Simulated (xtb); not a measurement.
H₂Al₂Cl₄, singlet, geometry from GFN2-xTB (such geometries of metal compounds can be far from the true shape). Base run: GFN2-xTB (xtb).

Input for xtb:
```
$ xtb mol.xyz --gfn 2 --json

# file mol.xyz
8

Al     1.33269226     0.01095824     0.00037861
Al    -1.33269226    -0.01095824    -0.00037861
H     -0.00976313     1.18733174     0.00045250
Cl     2.13067641     0.01681745     1.84346011
Cl     2.13171188     0.01823062    -1.84224920
H      0.00976313    -1.18733174    -0.00045250
Cl    -2.13171188    -0.01823062     1.84224920
Cl    -2.13067641    -0.01681745    -1.84346011
```

Each row names what was changed in the base input (with any setting that the change needs).

```json
[
 {"change": "base", "ΔE vs base (kcal/mol)": "0.000", "HOMO-LUMO gap (eV)": "4.57", "G_solv (kcal/mol)": "-", "SCF cycles": "14"},
 {"change": "gbsa = thf", "ΔE vs base (kcal/mol)": "-5.14", "HOMO-LUMO gap (eV)": "4.56", "G_solv (kcal/mol)": "-5.14", "SCF cycles": "15"},
 {"change": "gbsa = acetonitrile", "ΔE vs base (kcal/mol)": "-5.47", "HOMO-LUMO gap (eV)": "4.55", "G_solv (kcal/mol)": "-5.48", "SCF cycles": "14"},
 {"change": "etemp = 5000", "ΔE vs base (kcal/mol)": "-0.421", "HOMO-LUMO gap (eV)": "4.57", "G_solv (kcal/mol)": "-", "SCF cycles": "14"},
 {"change": "file = coord", "ΔE vs base (kcal/mol)": "0.000", "HOMO-LUMO gap (eV)": "4.57", "G_solv (kcal/mol)": "-", "SCF cycles": "14"},
 {"change": "alpb = acetone", "ΔE vs base (kcal/mol)": "?", "HOMO-LUMO gap (eV)": "4.56", "G_solv (kcal/mol)": "?", "SCF cycles": "14"}
]
```

Fill in the missing entries.


- alpb = acetone, ΔE vs base (kcal/mol): -6.69
- alpb = acetone, G_solv (kcal/mol): -6.70

ALPB and GBSA are two models with their own fitted parameters for each solvent, which aren't always the measured dielectric constant.
